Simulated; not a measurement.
Co V, configuration [Ar] 3d5 (the NIST ground configuration). Method: scalar-relativistic Kohn-Sham, PBE, spin-polarised, spherical densities, finite nucleus; open shells are filled with parallel spins first; Fermi nuclear charge, rms radius 3.7875 fm; computed with a radial shooting solver on a logarithmic mesh with Libxc functionals.

Normalised radial functions P(r) = r R(r), r in bohr:

r          2p up  2p down  3d down
0.004274  0.0113   0.0113   0.0000
0.005434  0.0176   0.0177   0.0000
0.006853  0.0272   0.0272   0.0001
0.008711  0.0423   0.0424   0.0001
0.01107   0.0655   0.0657   0.0003
0.01397   0.0994   0.0996   0.0005
0.01775   0.1515   0.1519   0.0010
0.02257   0.2282   0.2288   0.0020
0.02846   0.3339   0.3348   0.0038
0.03618   0.4854   0.4867   0.0073
0.046     0.6879   0.6897   0.0137
0.05801   0.9349   0.9373   0.0248
0.07375   1.2350   1.2382   0.0449
0.09375   1.5537   1.5575   0.0788
0.1182    1.8317   1.8359   0.1314
0.1503    2.0187   2.0228   0.2141
0.1911    2.0305   2.0333   0.3318
0.241     1.8357   1.8364   0.4796
0.3063    1.4456   1.4434   0.6573
0.3894    0.9632   0.9584   0.8352
0.495     0.5236   0.5185   0.9764
0.6243    0.2289   0.2258   1.0391
0.7936    0.0718   0.0705   0.9998
1.009     0.0154   0.0151   0.8604
1.272     0.0022   0.0022   0.6634
1.617     0.0002   0.0002   0.4418
2.056     0.0000   0.0000   0.2452
2.593     0.0000   0.0000   0.1101
3.297     0.0000   0.0000   0.0354

2p up: eigenvalue -833.44 eV, 0 radial nodes, <r> = 0.225 bohr, 90 % of the charge inside 0.369 bohr. 2p down: eigenvalue -831.06 eV, 0 radial nodes, <r> = 0.225 bohr, 90 % of the charge inside 0.368 bohr. 3d down (empty): eigenvalue -61.940 eV, 0 radial nodes, <r> = 0.896 bohr, 90 % of the charge inside 1.49 bohr.

Timing: the calculation behind this took 0.13 s (wall time) on one thread of Arm Neoverse V2. The host was shared with other jobs, which can slow a run.
